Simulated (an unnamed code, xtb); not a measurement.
Two structures of BGaGeH4Si

Structure a: a singlet given by its coordinates. Structure b: a singlet given by its coordinates. Both are isolated molecules in the gas phase, relaxed with PBE-D3(BJ)/def2-SVP.

a (Å):

```tsv
atom	x (Å)	y (Å)	z (Å)
B	-1.8919	-0.4294	2.1520
Ga	-0.0060	-0.1616	2.8328
Ge	-1.1426	0.5940	0.6510
Si	1.1608	1.0966	1.1482
H	-2.9512	-0.9287	2.4415
H	2.2059	0.4502	0.2786
H	1.5151	2.5439	1.3632
H	-1.8099	1.0587	-0.6646
```

Close contacts (Å): B1–Ga2 2.02, B1–Ge3 1.97, Ga2–Ge3 2.57, Ga2–Si4 2.40, Ge3–Si4 2.41, B1–H5 1.21, Ge3–H8 1.55, Si4–H6 1.51, Si4–H7 1.51.

b (Å):

```xyz
8

B    -0.2546    1.8353    0.0804
Ga   -1.1231   -1.3391    0.0218
Ge   -0.4420    0.4396    1.5124
Si   -0.2431    0.4404   -1.2654
H    -0.0848    3.0324    0.1078
H     0.7301    0.3805   -2.4261
H    -1.8871   -2.7057   -0.0237
H     0.4411    0.4095    2.8073
```

Close contacts (Å): B1–Ge3 2.01, B1–Si4 1.94, Ga2–Ge3 2.42, Ga2–Si4 2.37, B1–H5 1.21, Ga2–H7 1.57, Ge3–H8 1.57, Si4–H6 1.52.

Energies in hartree; the thermal terms are from PBE-D3(BJ)/def2-SVP harmonic frequencies (ideal gas, rigid rotor, one conformer each, 298.15 K, 1 atm) and include the zero-point energy:

```
                               a            b
E, CCSD(T)/def2-SVP  −4314.530455  −4314.538412
    E, MP2/def2-SVP  −4314.484824  −4314.492447
  E, MP2/def2-TZVPP  −4315.205368  −4315.209457
  zero-point energy      0.035161      0.034167
       H(298 K) − E      0.043252      0.042177
       G(298 K) − E      0.002750      0.002163
```

Task: Correct the CCSD(T) difference for the basis set by the MP2 change, then work out ΔE, ΔE₀, ΔH and ΔG for a → b in kJ/mol (1 Eh = 2625.50 kJ/mol) and the equilibrium ratio [b]/[a].

Result: 1. Differences b − a: CCSD(T) −0.007957, MP2 in the small set −0.007623, MP2 in the large set −0.004089 Eh.
2. ΔE = −0.007957 + (−0.004089 − (−0.007623)) = −0.004423 Eh = −11.61 kJ/mol.
3. ΔE₀ = ΔE + ΔZPE = −0.004423 + (−0.000994) Eh = −14.22 kJ/mol.
4. ΔH = ΔE + (−0.001075) Eh = −14.43 kJ/mol.
5. ΔG = ΔE + (−0.000587) Eh = −13.15 kJ/mol, so ΔS = (ΔH − ΔG)/T = −4.3 J/(mol K).
6. kT = 0.9442 mEh, so K = [b]/[a] = exp(−ΔG/kT) = exp(+5.31) ≈ 200.

Structure b is favoured at this temperature. An error of 4 kJ/mol in ΔG would change K by a factor of 5. Mirror images and further conformers aren't counted.

Other levels gave ΔE = −14.4 (PBE-D3(BJ)/def2-SVP); −52.3 (HF/def2-SVP); −20.0 (MP2/def2-SVP); −20.9 (CCSD(T)/def2-SVP) kJ/mol. The correlated steps freeze 24 core orbitals; the filled d shell of Ga and Ge is correlated, in a basis made for valence electrons. Programs: unnamed code.

The unnamed code was a development build.
